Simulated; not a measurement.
Species: H$_{3}$BN, SMILES `B[NH+]` (charge 1, multiplicity 3).

Q: Give a relaxed geometry from the program with PBE0-D3(BJ)/def2-TZVP.

A: This is not unique; one that fits is the end point of this relaxation (other conformers can exist; outside a Z-matrix the atoms follow the SMILES, hydrogens last).
Z-matrix (Å, degrees):
```
B
N 1 1.4576
H 2 1.0277 1 161.89
H 1 1.1921 2 118.64 3 -179.96
H 1 1.2022 4 126.76 2 -180.00
```
